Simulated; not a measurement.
CH9NOSi2, SMILES `C[SiH2]N[SiH2]O`. Total charge 0; spin multiplicity 1.

```csv
atom,x (Å),y (Å),z (Å)
C1,1.0783,1.7899,-1.0615
Si2,0.7032,-0.0382,-1.0266
N3,-0.7720,-0.3816,-0.1881
Si4,-1.0537,-1.4333,1.1405
O5,-1.4245,-0.6587,2.5462
H6,2.0072,1.9797,-1.6062
H7,1.1852,2.1906,-0.0509
H8,0.2810,2.3445,-1.5637
H9,0.6457,-0.5268,-2.4343
H10,1.7724,-0.7807,-0.3091
H11,-1.5930,0.0930,-0.5410
H12,-2.2480,-2.2756,0.9026
H13,0.1845,-2.2400,1.2854
H14,-0.7664,-0.0628,2.9067
```

(1) List the harmonic frequencies (cm⁻¹, unscaled) at PBE0-D4/def2-TZVP. (Best estimate.)

(2) Is this a minimum?

(3) Give the ideal-gas thermochemistry at 298.15 K and 1 bar (rigid rotor, harmonic oscillator; point group C1, symmetry number 1).

(4) Rotational constants (cm⁻¹)?

Answers

(1) The calculation gave: 25, 41, 155, 194, 211, 235, 309, 438, 493, 582, 641, 701, 745, 758, 832, 855, 880, 906, 909, 948, 949, 966, 972, 1207, 1276, 1447, 1449, 2192, 2219, 2232, 2249, 3046, 3128, 3136, 3588, 3921.

(2) Yes, all 36 modes are real.

(3) Zero-point energy 268.2 kJ/mol; H(298) − E = 293.9 kJ/mol; entropy 391.5 J/(mol·K), of which translation 167.2, rotation 116.0, vibration 108.3; G(298) − E = 177.2 kJ/mol. Modes under 100 cm⁻¹ are hindered rotations or soft bends, so the harmonic entropy is rough.

(4) 0.2329, 0.0453, 0.04093.

Wall times of runs on this molecule (14 atoms): PBE0-D4/def2-TZVP relaxation, 62 s; PBE0-D4/def2-TZVP vibrational analysis, 3.8 min. They ran on 4 threads of Arm Neoverse V2. The hosts were shared, and the program was a development build.
